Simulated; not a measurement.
The numbers below are computed, except where a source is named.
Isoelectronic series with 21 electrons, each ion in its NIST ground configuration. Level of theory: Dirac Kohn-Sham, PBE, spin-unpolarised, spherical densities, finite nucleus; open shells are shared between the two j in proportion to 2j + 1; Fermi nuclear charge, rms radius of each element as measured or else 0.836 A^(1/3) + 0.57 fm (a radial shooting solver on a logarithmic mesh with Libxc functionals). Total energies (hartree) and orbital eigenvalues (eV):

ion    configuration  E (hartree)      3d5/2      3d3/2      3p3/2
Cf77+       [Ar] 3d3  -26006.0931  -9970.653  -10257.26  -10682.57
Md80+       [Ar] 3d3  -27987.6557  -10727.49  -11056.51  -11499.58
Rf83+       [Ar] 3d3  -30085.3552  -11512.30  -11888.43  -12349.53
Bh86+       [Ar] 3d3  -32309.9991  -12325.14  -12753.42  -13232.82
Ds89+       [Ar] 3d3  -34671.5733  -13166.08  -13651.92  -14149.89

Run times: 5 timed runs behind this took 0.08 s of wall time each, on one thread (processor not recorded).
